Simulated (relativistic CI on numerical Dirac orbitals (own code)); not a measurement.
**Cm7+: q coefficients and field-shift factors**

Calculated at this level of theory: Dirac-Coulomb-Breit CI, KLI orbitals optimised for each configuration, derivatives by finite differences, unscaled Slater integrals, QED left out (own radial code, finite nucleus).

Configuration list (outside the closed core [Xe] 4f14 5d10 6s2): 5f5 6p4, 5f3 6p5 7s. The list is cut by size and lacks configurations that can hold low levels.

With x = (α/α₀)² − 1 an excitation energy changes as ω = ω₀ + qx; K = 2q/ω₀ is the relative enhancement. Terms are leading LS components, so labels can repeat. The field-shift factor is F = δν/δ⟨r²⟩ for the transition from the lowest level.

Lowest level 5f5 6p4 8G°_1/2.

| Level | ω₀ (cm⁻¹) | q (cm⁻¹) | K | F (GHz/fm²) |
| --- | --- | --- | --- | --- |
| 5f5 6p4 8G°_3/2 | 1605.5 | 621.6 | 0.774 | 0.647 |
| 5f5 6p4 8G°_5/2 | 3812.0 | 913.2 | 0.479 | 1.64 |
| 5f5 6p4 8G°_7/2 | 6598.1 | 2334 | 0.707 | 2.86 |
| 5f5 6p4 8G°_9/2 | 9251.4 | 2841 | 0.614 | 3.8 |
| 5f5 6p4 8G°_11/2 | 12122.0 | 4509 | 0.744 | 5.32 |
| 5f5 6p4 8D°_3/2 | 12881.4 | 556.5 | 0.0864 | 4.99 |
| 5f5 6p4 8D°_5/2 | 14340.0 | 47.19 | 0.00658 | 4.78 |
| 5f5 6p4 8I°_13/2 | 15199.0 | 6431 | 0.846 | 6.88 |
| 5f5 6p4 8F°_7/2 | 16303.9 | 1199 | 0.147 | 4.83 |
| 5f5 6p4 8F°_9/2 | 17553.0 | -290.9 | -0.0331 | 5.01 |
| 5f5 6p4 6H°_5/2 | 17779.2 | -3435 | -0.386 | 2.63 |
| 5f5 6p4 8I°_15/2 | 18352.5 | 8058 | 0.878 | 8.15 |
| 5f5 6p4 6H°_7/2 | 18522.7 | -680.3 | -0.0735 | 2.76 |
| 5f5 6p4 6I°_9/2 | 18838.4 | 1856 | 0.197 | 3.72 |
| 5f5 6p4 6D°_3/2 | 20343.7 | -3210 | -0.316 | 3.26 |
| 5f5 6p4 8F°_11/2 | 20387.8 | 6259 | 0.614 | 5.95 |
| 5f5 6p4 6D°_1/2 | 20687.1 | -2397 | -0.232 | 3.28 |
| 5f5 6p4 8I°_17/2 | 21309.0 | 9904 | 0.93 | 8.88 |
| 5f5 6p4 8G°_11/2 | 21555.7 | 2194 | 0.204 | 6.21 |
| 5f5 6p4 8G°_13/2 | 22185.0 | 8440 | 0.761 | 6.53 |
| 5f5 6p4 8I°_19/2 | 22759.8 | 11240 | 0.988 | 9.02 |
| 5f5 6p4 8G°_15/2 | 23725.5 | 10050 | 0.847 | 7.47 |
| 5f5 6p4 6H°_5/2 | 24235.1 | 1529 | 0.126 | 3.59 |

At this charge configurations can still be misplaced by up to about 7 % of their energy. Terms inside the open d or f shell come out 10 to 20 % too wide with unscaled integrals. Levels and lines within the n = 5 or 6 shells can be off by up to 10 % or somewhat more, and those that change n by about 2 %, since core polarisation is missing.
